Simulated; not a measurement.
`[NH2][Ga]([F])[Cl]` + ethanol → `CC[O][Ga]([F])[Cl]` + NH₃  (ligand exchange at a Ga–N bond)

Program: an electronic-structure code. Geometries: PBE0-D4/def2-TZVP. ΔE: electronic, gas phase. CCSD(T)/CBS adds triple-zeta CCSD(T) − MP2 to the extrapolated MP2 energy (def2 sets, frozen cores). This one scheme is used for every species. Functionals use def2-TZVPP. B3LYP here is the variant with VWN-RPA as its local correlation; programs differ in this. HSE06 is defined as in plane-wave codes. For Ga outer-core shells are correlated without core-valence functions, which leaves a few kJ/mol of doubt a bond. Scalar relativity is left out up to krypton. One conformer a species, not always the lowest.

| level | ΔE (kJ/mol) | difference from CCSD(T)/CBS |
| --- | --- | --- |
| PBE-D4 | -12.1 | -2.9 |
| revPBE-D4 | -14.2 | -5.0 |
| BLYP-D4 | -17.7 | -8.5 |
| r2SCAN-D4 | -13.2 | -4.0 |
| B97M-V | -17.5 | -8.3 |
| PBE0-D4 | -7.9 | 1.3 |
| B3LYP-D4 | -13.4 | -4.2 |
| r2SCANh-D4 | -11.4 | -2.2 |
| r2SCAN0-D4 | -8.9 | 0.3 |
| HSE06-D4 | -7.9 | 1.3 |
| BHLYP-D4 | -10.9 | -1.7 |
| CAM-B3LYP-D4 | -9.8 | -0.6 |
| ωB97X-V | -9.8 | -0.6 |
| ωB97M-V | -8.9 | 0.3 |
| B2PLYP | -10.9 | -1.7 |
| PBE-QIDH | -7.6 | 1.6 |
| PBE | -8.4 | 0.8 |
| revPBE | -8.0 | 1.2 |
| BLYP | -10.8 | -1.6 |
| r2SCAN | -12.0 | -2.8 |
| B3LYP | -7.5 | 1.7 |
| r2SCANh | -10.0 | -0.8 |
| r2SCAN0 | -7.4 | 1.8 |
| HSE06 | -4.6 | 4.6 |
| BHLYP | -5.4 | 3.8 |
| CAM-B3LYP | -6.1 | 3.1 |
| LC-ωPBE | -2.6 | 6.6 |
| RPA@PBE/def2-TZVPP | -15.3 | -6.1 |
| HF/def2-SVP | -5.8 | 3.4 |
| MP2/def2-SVP | -16.4 | -7.2 |
| CCSD/def2-SVP | -14.5 | -5.3 |
| CCSD(T)/def2-SVP | -16.7 | -7.5 |
| HF/def2-TZVPP | -4.7 | 4.5 |
| CCSD/def2-TZVPP | -11.0 | -1.8 |
| CCSD(T)/def2-TZVPP | -13.5 | -4.3 |
| HF/def2-QZVPP | -5.1 | 4.1 |
| MP2/def2-QZVPP | -11.1 | -1.9 |
| SCS-MP2/def2-QZVPP | -11.0 | -1.8 |
| MP2/CBS(def2) | -9.1 | 0.1 |
| CCSD/CBS(def2) | -6.7 | 2.5 |
| CCSD(T)/CBS | -9.2 | 0 |

Largest T1 diagnostic among the species: 0.013.

In def2-TZVPP, CCSD(T) changes the Hartree–Fock value by −8.7 kJ/mol (the triples alone add −2.5 kJ/mol) and MP2 changes it by −8.7 kJ/mol. The D4 term adds −5.8 kJ/mol with B3LYP and −3.4 kJ/mol with PBE0; it sums over pairs of atoms, weighted by their polarisabilities, and B3LYP, whose exchange is more repulsive, gets the larger term.

CCSD(T)/CBS has its own doubt, a few kJ/mol and more with outer-core shells, so smaller differences from it don't rank the levels.

Wall times of runs on species here (4 to 11 atoms): BLYP-D4/def2-TZVPP single point (4 runs), 0.46 to 2.9 s each on 2 threads, plus one NVIDIA H100 GPU for one of the runs; CCSD(T)/def2-SVP single point (4 runs), 0.51 to 4.8 s each on 2 threads, plus one NVIDIA H100 GPU for one of the runs; B3LYP-D4/def2-TZVPP single point (4 runs), 0.83 to 4.9 s each on 2 threads, plus one NVIDIA H100 GPU for one of the runs; HSE06-D4/def2-TZVPP single point, 4 s on 2 threads; CCSD(T)/def2-QZVPP single point, 10 s on 2 threads; PBE0-D4/def2-TZVP vibrational analysis (4 runs), 7.5 s to 2 min each on 2 threads, plus one NVIDIA H100 GPU for one of the runs. The processor was AMD EPYC 7R13 (where recorded). Some hosts and some GPUs were shared with other jobs. The program was a development build.
